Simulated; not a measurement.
Isolated molecules relaxed with PBE0-D4/def2-TZVP; ΔE leaves out vibrations. CCSD(T)/CBS is the MP2 limit (def2-TZVPP, def2-QZVPP) plus CCSD(T) − MP2 in def2-TZVPP, frozen cores. This one scheme is used for every species. Functionals use def2-TZVPP. def2 core potentials past Kr. For Te outer-core shells are correlated without core-valence functions, which leaves a few kJ/mol of doubt a bond. One conformer a species, not always the lowest.

`[TeH]B1CS1` + `BO` → `OB[TeH]` + `B1CS1`  (formal exchange of groups at a Te–B bond)

Q: Is it downhill or uphill in electronic energy at CCSD(T)/CBS, and by how much? (Estimate.)

A: Computed: Uphill: ΔE = +0.12 eV.

Q: What do these levels give: revPBE-D4, PBE0-D4, r2SCANh-D4, r2SCAN0-D4, BHLYP-D4, ωB97X-V, PBE-QIDH, PBE, BLYP, MP2/def2-SVP, CCSD/def2-TZVPP, CCSD(T)/def2-TZVPP? (An estimate is asked.)

A: Computed: revPBE-D4 0.11, PBE0-D4 0.10, r2SCANh-D4 0.07, r2SCAN0-D4 0.08, BHLYP-D4 0.12, ωB97X-V 0.09, PBE-QIDH 0.12, PBE 0.07, BLYP 0.07, MP2/def2-SVP 0.19, CCSD/def2-TZVPP 0.11, CCSD(T)/def2-TZVPP 0.13 eV.

Largest T1 diagnostic among the species: 0.016.

Leaving LDA and LC-ωPBE aside and taking each functional with its dispersion term where it has one, the values, not all of them listed here, spread over 0.05 eV, from r2SCAN-D4 to BHLYP-D4. The D4 term adds +0.04 eV with B3LYP and +0.02 eV with PBE0; it sums over pairs of atoms, weighted by their polarisabilities, and B3LYP, whose exchange is more repulsive, gets the larger term. In def2-TZVPP, CCSD(T) changes the Hartree–Fock value by +0.06 eV (the triples alone add +0.01 eV) and MP2 changes it by +0.11 eV.

B3LYP here is the variant with VWN-RPA as its local correlation; programs differ in this.

Wall-clock times of runs on species here (5 to 7 atoms): revPBE-D4/def2-TZVPP single point (4 runs), 0.55 to 8.1 s each; BHLYP-D4/def2-TZVPP single point (4 runs), 0.66 to 9.1 s each; wB97X-V/def2-TZVPP single point (4 runs), 2.3 to 17 s each; CCSD(T)/def2-QZVPP single point (2 runs), 37 s to 8.2 min each. They ran on 2 threads of various Arm Neoverse and Intel Xeon processors (where recorded). Some hosts were shared, so the times are rough. The program was a development build.
